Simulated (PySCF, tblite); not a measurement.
Isomers of C6H13PSi2. Method: GFN2-xTB as coded in tblite; computed harmonic values from a numerical Hessian at the method's own geometry, unscaled. This tight-binding method is rough: wavenumbers can miss measured ones by several per cent, in bad cases by 10 to 20. Modes of hydrogen on phosphorus and silicon can be 10 to 20 % off. One conformer each.

Electronic energies: PBE0/pcSseg-1 single points on the GFN2-xTB geometries (PySCF, gas phase).

```csv
SMILES,"electronic energy, lowest = 0 (kcal/mol)"
C=CCC#C[SiH2]P[SiH2]C,19.3
Cc1c([SiH3])[pH]c([SiH3])c1C,0.0
C=C(C)C#C[SiH2]P[SiH2]C,13.9
```

Q: How do GFN2-xTB zero-point energies change the relative energies?

A: 
```json
{"SMILES": "Cc1c([SiH3])[pH]c([SiH3])c1C", "ZPE (kcal/mol)": "97.5", "of it from modes above 1550 cm⁻¹": "50.5", "electronic (kcal/mol)": "0.0", "with ZPE, lowest = 0 (kcal/mol)": "0.0", "lowest mode (cm⁻¹)": "74", "rings": "1"}
{"SMILES": "C=C(C)C#C[SiH2]P[SiH2]C", "ZPE (kcal/mol)": "98.9", "of it from modes above 1550 cm⁻¹": "56.4", "electronic (kcal/mol)": "13.9", "with ZPE, lowest = 0 (kcal/mol)": "15.3", "lowest mode (cm⁻¹)": "3i", "rings": "0"}
{"SMILES": "C=CCC#C[SiH2]P[SiH2]C", "ZPE (kcal/mol)": "98.9", "of it from modes above 1550 cm⁻¹": "56.3", "electronic (kcal/mol)": "19.3", "with ZPE, lowest = 0 (kcal/mol)": "20.7", "lowest mode (cm⁻¹)": "5i", "rings": "0"}
```

The zero-point energies span 1.4 kcal/mol, from `Cc1c([SiH3])[pH]c([SiH3])c1C` to `C=C(C)C#C[SiH2]P[SiH2]C`. Slightly imaginary modes are left out of the zero-point energy: `C=C(C)C#C[SiH2]P[SiH2]C` 3.1i cm⁻¹ and `C=CCC#C[SiH2]P[SiH2]C` 5.3i cm⁻¹. The order is unchanged.

Q: And how do the electronic energies of GFN2-xTB itself compare?

A: `Cc1c([SiH3])[pH]c([SiH3])c1C` 0.0; `C=C(C)C#C[SiH2]P[SiH2]C` 35.9; `C=CCC#C[SiH2]P[SiH2]C` 41.9 kcal/mol, lowest = 0. Against the energies above, taken from the same isomer `Cc1c([SiH3])[pH]c([SiH3])c1C`, the largest difference is 22.6 kcal/mol.

Wall-clock times with 22 atoms in the input, where recorded: PBE0/pcSseg-1 NMR shielding in PySCF (3 runs), 1.7 to 2.6 min each. They ran on one thread of Arm Neoverse N1 (where recorded). The times give a sense of scale. Some hosts were shared, so the times are rough.
